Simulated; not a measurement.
Intended: C₂H₃O₂ (SMILES [CH2]C(=O)O), doublet (typed; the unrestricted solution is spin-contaminated), geometry from GFN2-xTB, MP2/3-21G.

The program was given this input:
Input:
```yaml
crystal:
  periodic: [true, true, true]
  atoms:
    - {symbol: C, position_ang: [-1.36117832, -0.26974965, 0.13237859]}
    - {symbol: C, position_ang: [0.00579222, 0.10746035, -0.00938527]}
    - {symbol: O, position_ang: [0.41203326, 1.24989483, -0.13701374]}
    - {symbol: O, position_ang: [0.85181276, -0.94705890, 0.00975486]}
    - {symbol: H, position_ang: [-1.62384014, -1.30516767, 0.23952430]}
    - {symbol: H, position_ang: [-2.11821760, 0.49114534, 0.13041341]}
    - {symbol: H, position_ang: [1.76360616, -0.63492926, -0.08982650]}
basis:
  gaussian:
    orbitals: 3-21G.json
magnetization: {spin_polarized: true, initial_magnetization: 1}
correlation: {method: mp2}
```
The basis file holds 3-21G in the JSON format of the Basis Set Exchange.

What the program printed (banner, timings and long lists left out):

```
Error: YAML parse error: error: line 2 column 3: crystal: missing field `lattice` (a structure is typed as `lattice` and `atoms`, a molecule's as `atoms` in Å alone, or read from a run's directory, `checkpoint`)
 --> <input>:2:3
  |
1 | crystal:
2 |   periodic: [true, true, true]
  |   ^ crystal: missing field `lattice` (a structure is typed as `lattice` and `atoms`, a molecule's as `atoms` in Å alone, or read from a run's directory, `checkpoint`)
3 |   atoms:
4 |     - {symbol: C, position_ang: [-1.36117832, -0.26974965, 0.132378…
  |
```

**Question.** Diagnose this run.

**Answer.** periodic was left true beside a Gaussian basis. The program stops before any SCF cycle: `Error: YAML parse error: error: line 2 column 3: crystal: missing field 'lattice' (a structure is typed as 'lattice' and 'atoms', a molecule's as 'atoms' in Å alone, or read from a run's directory, 'checkpoint')`. Mend: periodic: [false, false, false].
```diff
 crystal:
-  periodic: [true, true, true]
+  periodic: [false, false, false]
   atoms:
```
The mended run converges to -226.29507 Eh.
